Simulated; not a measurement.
CH₇BSSi (`B[SiH](C)S`). Charge 0, multiplicity 1.

| atom | x (Å) | y (Å) | z (Å) |
| --- | --- | --- | --- |
| B1 | 1.820 | 0.531 | 0.650 |
| Si2 | 0.258 | -0.291 | -0.308 |
| C3 | -1.360 | -0.176 | 0.629 |
| S4 | 0.112 | 0.654 | -2.233 |
| H5 | 2.659 | 1.171 | 0.089 |
| H6 | 1.956 | 0.353 | 1.826 |
| H7 | 0.599 | -1.738 | -0.481 |
| H8 | -1.644 | 0.866 | 0.792 |
| H9 | -2.165 | -0.665 | 0.075 |
| H10 | -1.267 | -0.668 | 1.601 |
| H11 | -0.967 | -0.037 | -2.640 |

(1) What are the harmonic wavenumbers in cm⁻¹ at PBE0-D4/def2-TZVP (finite differences of forces, unscaled)? (An estimate is asked.)

(2) Is this a minimum?

(3) Give the ideal-gas thermochemistry at 298.15 K and 1 bar (rigid rotor, harmonic oscillator; point group C1, symmetry number 1).

(4) Rotational constants (cm⁻¹)?

Results:

(1) The program gave: 88, 151, 165, 180, 190, 232, 473, 576, 597, 637, 688, 726, 767, 842, 888, 926, 1170, 1271, 1444, 1451, 2157, 2582, 2670, 2704, 3049, 3134, 3143.

(2) Yes, all 27 modes are real.

(3) Zero-point energy 196.8 kJ/mol; H(298) − E = 219.7 kJ/mol; entropy 354.6 J/(mol·K), of which translation 165.0, rotation 111.2, vibration 78.4; G(298) − E = 114.0 kJ/mol. Modes under 100 cm⁻¹ are hindered rotations or soft bends, so the harmonic entropy is rough.

(4) 0.1763, 0.106, 0.07332.

Wall-clock times of runs on this molecule (11 atoms): PBE0-D4/def2-TZVP relaxation, 1.8 min; PBE0-D4/def2-TZVP vibrational analysis, 5.8 min. They ran on 2 threads of Arm Neoverse N1. The hosts were shared with other jobs. The program was a development build.
